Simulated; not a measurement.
Reactions of BClF3HSi (`F[Si](F)(F)BCl`).

Program: an electronic-structure code. Geometries: PBE0-D4/def2-TZVP. ΔE: electronic, gas phase. CCSD(T)/CBS is the MP2 limit (def2-TZVPP, def2-QZVPP) plus CCSD(T) − MP2 in def2-TZVPP, frozen cores. This one scheme is used for every species. Scalar relativity is left out up to krypton. Each species was taken in one conformer, which may not be the lowest.

Order these by ΔE at CCSD(T)/CBS, lowest first. (Estimate.)
A. `F[Si](F)(F)BCl` + `N#CB(Cl)Cl` → `N#CBCl` + `F[Si](F)(F)B(Cl)Cl`
B. `F[Si](F)(F)BCl` + `N=C=O` → `O=C=N[Si](F)(F)F` + `BCl`
C. `F[Si](F)(F)BCl` + `OC(F)(F)F` → `FC(F)(F)OBCl` + `F[SiH](F)F`
D. `F[Si](F)(F)BCl` + CH₃SH → `SCBCl` + `F[SiH](F)F`
E. `F[Si](F)(F)BCl` + `[CH3][Zn][S][SiH3]` → `[CH3][Zn][S][Si](F)(F)F` + `[SiH3]BCl`
F. `F[Si](F)(F)BCl` + `CCNC` → `CCN(C)BCl` + `F[SiH](F)F`

F (-43.6 kcal/mol), C (-35.1 kcal/mol), B (-29.7 kcal/mol), D (-8.4 kcal/mol), E (-5.5 kcal/mol), A (-2.8 kcal/mol).

Largest T1 diagnostic: 0.018, for `N=C=O`.

Wall times of runs on species here: PBE0-D4/def2-TZVP vibrational analysis (15 runs), 3.1 s to 3.4 min each. They ran on 2 to 4 threads of various AMD EPYC, Arm Neoverse and Intel Xeon processors (where recorded), plus one NVIDIA H100 GPU for one of the runs. Some shared hosts and GPUs; development build.
